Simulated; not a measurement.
`CO[SiH](Cl)Cl` → `Cl[Si]Cl` + CH₃OH at 500 K and 1 bar (silylene formation by 1,1-elimination).

Gas-phase electronic energies from the program, PBE0-D4/def2-TZVP geometries. CBS: MP2 limit from def2 TZ/QZ plus the TZ coupled-cluster correction, frozen cores. This one scheme is used for every species. One conformer a species, not always the lowest.

```json
{"species": "`CO[SiH](Cl)Cl`", "CCSD(T)/CBS energy (Eh)": "-1324.41131", "H − E (kJ/mol)": "189.8", "S (J/(mol·K))": "419.8"}
{"species": "`Cl[Si]Cl`", "CCSD(T)/CBS energy (Eh)": "-1208.69388", "H − E (kJ/mol)": "30.7", "S (J/(mol·K))": "309.5"}
{"species": "CH₃OH", "CCSD(T)/CBS energy (Eh)": "-115.61712", "H − E (kJ/mol)": "157.0", "S (J/(mol·K))": "265.4"}
```

H − E and S are ideal-gas, rigid-rotor, harmonic terms from PBE0-D4/def2-TZVP, for one conformer and one mirror image of each species. 1 Eh = 2625.50 kJ/mol, R = 8.31446 J/(mol·K).

Question: By hand: ΔE, ΔH, ΔS and ΔG.

Answer: ΔE = (-1208.69388) + (-115.61712) − (-1324.41131) = 0.10031 Eh = 263.4 kJ/mol. Δ(H − E) = 30.7 + 157.0 − 189.8 = -2.1, so ΔH = 261.3 kJ/mol. ΔS = 309.5 + 265.4 − 419.8 = 155.1 J/(mol·K). ΔG = 261.3 − 500 × (155.1)/1000 = 183.8 kJ/mol.

Question: By hand: the equilibrium constant, and the temperature at which ΔG would vanish if ΔH and ΔS stayed fixed.

Answer: log₁₀ K = −ΔG/(RT ln 10) = -19.2. ΔG = 0 at ΔH/ΔS = 1685 K.

The number of gas molecules changes by +1, which sets the sign of ΔS. A doubt of 5 kJ/mol in ΔE shifts log₁₀ K by 0.5 here. Other conformers and mirror images would add mixing entropy, several J/(mol·K) or more a flexible species. These are equilibria of isolated gas molecules and say nothing of rates. Largest T1 diagnostic: 0.013 (customary marks: 0.02 for closed shells, 0.045 for open ones).

Wall times of runs on species here (3 to 9 atoms): PBE0-D4/def2-TZVP relaxation (3 runs), 6 to 27 s each; PBE0-D4/def2-TZVP vibrational analysis (3 runs), 7.5 s to 2.3 min each. They ran on 2 to 4 threads of Arm Neoverse V1 (where recorded). Some hosts were shared, so the times are rough. The program was a development build.
